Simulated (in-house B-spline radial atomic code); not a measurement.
Whole-atom quantities along the 116-electron series, configuration 1s2 2s2 2p6 3s2 3p6 3d10 4s2 4p6 4d10 4f14 5s2 5p6 5d10 5f14 6s2 6p6 6d10 7s2 7p1/2(2) 7p3/2(2). Breit and QED terms are first order and not part of the total energy; the density at the nucleus is averaged over the nuclear charge. Computed with a radial B-spline atomic code at the basis-set limit: Dirac-Hartree-Fock, jj configuration that fills j = l - 1/2 first, finite nuclei.

For ions that NIST doesn't list, the configuration is carried over from the isoelectronic series.

```
 ion    Z  E/Z² (Eh)  Σ<r²> (bohr²)  n(0)/Z³ (bohr⁻³)  Lamb diamagnetic shielding (ppm)  repulsion over attraction  Breit energy (eV)  vacuum polarisation (eV)
  Lv  116    -3.8798         95.898             26.44                             22606                    0.11938            2425.67                   -1037.1
 Ts+  117    -3.9077         81.547            28.218                           23095.4                    0.11799            2514.77                  -1111.75
Og2+  118    -3.9361         72.676            30.138                             23601                    0.11655            2607.27                  -1192.38
```

Run times: 3 timed runs behind this took 1.8 s of wall time each, on one thread (processor not recorded).
